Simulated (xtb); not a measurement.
Calculation: GFN2-xTB (xtb).

```
xtb start.xyz --ohess tight --gfn 2 --chrg 0 --uhf 0 --iterations 400

# start.xyz
7

B      1.146265     0.015906    -0.229689
Si    -0.775868    -0.038844     0.017798
H      1.724648    -0.993606     0.020483
H      1.746333     1.009046    -0.032287
H     -1.316262     1.317421    -0.223334
H     -1.097494    -0.386220     1.393322
H     -1.427622    -0.923703    -0.946292
```

Output:

```
[...]
   1     -5.5340173 -0.553402E+01  0.106E-04    2.55       0.0  T
   2     -5.5340173 -0.109424E-11  0.680E-05    2.55     555.9  T
   3     -5.5340173 -0.621725E-13  0.174E-05    2.55    2169.8  T

   *** convergence criteria satisfied after 3 iterations ***

         #    Occupation            Energy/Eh            Energy/eV
      -------------------------------------------------------------
         1        2.0000           -0.6997595             -19.0414
         2        2.0000           -0.4994430             -13.5905
         3        2.0000           -0.4465957             -12.1525
         4        2.0000           -0.4184097             -11.3855
         5        2.0000           -0.4132324             -11.2446
         6        2.0000           -0.3814511             -10.3798 (HOMO)
         7                         -0.2878974              -7.8341 (LUMO)
         8                         -0.1708119              -4.6480
         9                         -0.1540951              -4.1931
        10                         -0.1401406              -3.8134
        11                         -0.0785244              -2.1368
       ...                                ...                  ...
        18                          0.7151574              19.4604
      -------------------------------------------------------------
                  HL-Gap            0.0935536 Eh            2.5457 eV
             Fermi-level           -0.3346742 Eh           -9.1069 eV


         :::::::::::::::::::::::::::::::::::::::::::::::::::::
         ::                     SUMMARY                     ::
         :::::::::::::::::::::::::::::::::::::::::::::::::::::
         :: total energy              -5.476053555092 Eh    ::
         :: gradient norm              0.000044711007 Eh/a0 ::
         :: HOMO-LUMO gap              2.545723799809 eV    ::
         ::.................................................::
         :: SCC energy                -5.534016764264 Eh    ::
         :: -> isotropic ES            0.023099685984 Eh    ::
         :: -> anisotropic ES          0.004372678364 Eh    ::
         :: -> anisotropic XC          0.001541213711 Eh    ::
         :: -> dispersion             -0.002758119982 Eh    ::
         :: repulsion energy           0.057963209172 Eh    ::
         :: add. restraining           0.000000000000 Eh    ::
         :: total charge               0.000000000000 e     ::
         :::::::::::::::::::::::::::::::::::::::::::::::::::::

           -------------------------------------------------
          |                Numerical Hessian                |
           -------------------------------------------------
step length          :   0.00500
SCC accuracy         :   0.30000
Hessian scale factor :   1.00000
frozen atoms in %    :   0.00000    0
RMS gradient         :   0.00004
estimated CPU  time      0.00 min
estimated wall time      0.00 min

writing file <hessian>.

 projected vibrational frequencies (cm⁻¹)
eigval :       -0.00    -0.00     0.00     0.00     0.00     0.00
eigval :      -16.13   394.44   448.53   692.64   695.83   750.49
eigval :      804.82   826.03   842.51  1194.61  2178.24  2190.70
eigval :     2208.38  2643.22  2671.63
           -------------------------------------------------
          |                Property Printout                |
           -------------------------------------------------

    * Orbital Energies and Occupations

         #    Occupation            Energy/Eh            Energy/eV
      -------------------------------------------------------------
         1        2.0000           -0.6997595             -19.0414
         2        2.0000           -0.4994429             -13.5905
         3        2.0000           -0.4465957             -12.1525
         4        2.0000           -0.4184097             -11.3855
         5        2.0000           -0.4132324             -11.2446
         6        2.0000           -0.3814510             -10.3798 (HOMO)
         7                         -0.2878973              -7.8341 (LUMO)
         8                         -0.1708119              -4.6480
         9                         -0.1540951              -4.1931
        10                         -0.1401406              -3.8134
        11                         -0.0785245              -2.1368
        12                         -0.0509226              -1.3857
        13                          0.3464817               9.4282
        14                          0.3582833               9.7494
        15                          0.4572666              12.4429
        16                          0.5700855              15.5128
        17                          0.6969645              18.9654
        18                          0.7151574              19.4604
      -------------------------------------------------------------
                  HL-Gap            0.0935537 Eh            2.5457 eV
             Fermi-level           -0.3346742 Eh           -9.1069 eV

     #   Z          covCN         q      C6AA      α(0)
     1   5 B        2.817     0.181    18.534     7.192
     2  14 Si       3.686     0.375   100.370    19.192
     3   1 H        0.939    -0.098     5.472     3.657
     4   1 H        0.939    -0.098     5.502     3.667
     5   1 H        0.916    -0.122     6.422     3.964
     6   1 H        0.915    -0.118     6.253     3.911
     7   1 H        0.916    -0.120     6.321     3.932

 Mol. C6AA /au·bohr⁶  :        699.188786
 Mol. C8AA /au·bohr⁸  :      23651.192896
 Mol. α(0) /au        :         45.515451

Wiberg/Mayer (AO) data.
largest (>0.10) Wiberg bond orders for each atom

 ---------------------------------------------------------------------------
     #   Z sym  total        # sym  WBO       # sym  WBO       # sym  WBO
 ---------------------------------------------------------------------------
     1   5 B    3.034 --     4 H    0.994     3 H    0.993     2 Si   0.924
     2  14 Si   3.610 --     1 B    0.924     5 H    0.904     7 H    0.898
                             6 H    0.893
     3   1 H    0.990 --     1 B    0.993
     4   1 H    0.990 --     1 B    0.994
     5   1 H    0.985 --     2 Si   0.904
     6   1 H    0.986 --     2 Si   0.893
     7   1 H    0.986 --     2 Si   0.898
 ---------------------------------------------------------------------------

Topologies differ in total number of bonds
Writing topology from bond orders to xtbtopo.mol

molecular dipole:
                 x           y           z       tot (Debye)
 q only:        0.123       0.003      -0.014
   full:        0.474      -0.002      -0.030       1.208
molecular quadrupole (traceless):
                xx          xy          yy          xz          yz          zz
 q only:       -1.450       0.043       0.200       0.106       0.012       1.250
  q+dip:       -1.994       0.057       1.182       0.113      -0.009       0.812
   full:       -2.638       0.112       0.014       0.187       0.030       2.624

           -------------------------------------------------
          |                Geometry Summary                 |
           -------------------------------------------------

      molecular mass/u    :       43.9362305
   center of mass at/Å    :       -0.2006088       0.0074987       0.0044362
  moments of inertia/u·Å² :        0.7475391E+01   0.4482784E+02   0.4679012E+02
rotational constants/cm⁻¹ :        0.2255084E+01   0.3760528E+00   0.3602819E+00

 * 6 selected distances

     #   Z          #   Z                                           value/Å
     1   5 B        2  14 Si                                      1.9558841 (max)
     1   5 B        3   1 H                                       1.1706623
     1   5 B        4   1 H                                       1.1703401 (min)
     2  14 Si       5   1 H                                       1.4711259
     2  14 Si       6   1 H                                       1.4734977
     2  14 Si       7   1 H                                       1.4722868

 * 3 distinct bonds (by element types)

   Z      Z             #   av. dist./Å        max./Å        min./Å
   1 H    5 B           2     1.1705012     1.1706623     1.1703401
   1 H   14 Si          3     1.4723035     1.4734977     1.4711259
   5 B   14 Si          1     1.9558841     1.9558841     1.9558841

           -------------------------------------------------
          |               Frequency Printout                |
           -------------------------------------------------
 projected vibrational frequencies (cm⁻¹)
eigval :       -0.00    -0.00     0.00     0.00     0.00     0.00
eigval :      -16.13   394.44   448.53   692.64   695.83   750.49
eigval :      804.82   826.03   842.51  1194.61  2178.24  2190.70
eigval :     2208.38  2643.22  2671.63
 reduced masses (amu)
   1: 19.52   2: 16.54   3: 20.78   4: 11.91   5:  7.83   6:  8.03   7:  1.04   8:  3.12
   9:  2.34  10: 11.99  11:  6.06  12:  4.46  13:  2.31  14:  2.45  15:  1.88  16:  2.48
Molecule has no symmetry elements
It seems to be the C1 point group
  17:  1.95  18:  1.94  19:  1.62  20:  1.46  21:  2.12
 IR intensities (km·mol⁻¹)
   1:  0.83   2:  0.07   3:  0.00   4:  0.46   5:  1.12   6:  0.27   7:  0.02   8: 44.43
   9: 41.95  10:  4.90  11: 22.91  12: 29.62  13:221.28  14:305.72  15:216.45  16: 31.14
  17:378.65  18:400.29  19:225.56  20: 55.23  21:127.89
 Raman intensities (Ä⁴*amu⁻¹)
   1:  0.00   2:  0.00   3:  0.00   4:  0.00   5:  0.00   6:  0.00   7:  0.00   8:  0.00
   9:  0.00  10:  0.00  11:  0.00  12:  0.00  13:  0.00  14:  0.00  15:  0.00  16:  0.00
  17:  0.00  18:  0.00  19:  0.00  20:  0.00  21:  0.00
 output can be read by thermo (or use thermo option).
 writing <g98.out> molden fake output.
 recommended (thermochemical) frequency scaling factor: 1.0
           -------------------------------------------------
          |             Thermodynamic Functions             |
           -------------------------------------------------

c1  symmetry found (for desy threshold:  0.10E+00) used in thermo
 inverting freq            1   16.128213627837003

          ...................................................
          :                      SETUP                      :
          :.................................................:
          :  # frequencies                          15      :
          :  # imaginary freq.                       0      :
          :  linear?                             false      :
          :  only rotor calc.                    false      :
          :  symmetry                               c1      :
          :  rotational number                       1      :
          :  scaling factor                  1.0000000      :
          :  rotor cutoff                   50.0000000 cm⁻¹ :
          :  imag. cutoff                  -20.0000000 cm⁻¹ :
          :.................................................:

    mode    ω/cm⁻¹     T·S(HO)/kcal·mol⁻¹    T·S(FR)/kcal·mol⁻¹   T·S(vib)
   ------------------------------------------------------------------------
       1     16.13    -2.10538 (  1.07%)    -1.38251 ( 98.93%)    -1.39025
   ------------------------------------------------------------------------

   temp. (K)  partition function   enthalpy   heat capacity  entropy
                                   cal/mol     cal/K/mol   cal/K/mol   J/K/mol
 298.15  VIB   20.8                 1283.236      8.329      7.935
         ROT  0.957E+04              888.752      2.981     21.196
         INT  0.199E+06             2171.989     11.310     29.131
         TR   0.282E+27             1481.254      4.968     37.250
         TOT                        3653.2425    16.2779    66.3802   277.7348

       T/K    H(0)-H(T)+PV         H(T)/Eh          T*S/Eh         G(T)/Eh
   ------------------------------------------------------------------------
    298.15    0.582181E-02    0.481005E-01    0.315394E-01    0.165611E-01
   ------------------------------------------------------------------------

         :::::::::::::::::::::::::::::::::::::::::::::::::::::
         ::                  THERMODYNAMIC                  ::
         :::::::::::::::::::::::::::::::::::::::::::::::::::::
         :: total free energy          -5.459492431422 Eh   ::
         ::.................................................::
         :: total energy               -5.476053555093 Eh   ::
         :: zero point energy           0.042278696776 Eh   ::
         :: G(RRHO) w/o ZPVE           -0.025717573106 Eh   ::
         :: G(RRHO) contrib.            0.016561123670 Eh   ::
         :::::::::::::::::::::::::::::::::::::::::::::::::::::
imag cut-off (cm-1) :    5.00
 found            1  significant imaginary frequency
 writing imag mode distorted coords to xtbhess.xyz
 for further optimization.

optimized geometry written to: xtbopt.xyz

           -------------------------------------------------
          | TOTAL ENERGY               -5.476053555093 Eh   |
          | TOTAL ENTHALPY             -5.427953045877 Eh   |
          | TOTAL FREE ENERGY          -5.459492431422 Eh   |
          | GRADIENT NORM               0.000044731182 Eh/α |
          | HOMO-LUMO GAP               2.545725446529 eV   |
           -------------------------------------------------

------------------------------------------------------------------------
```

Cost: roughly 0.07 core-seconds.
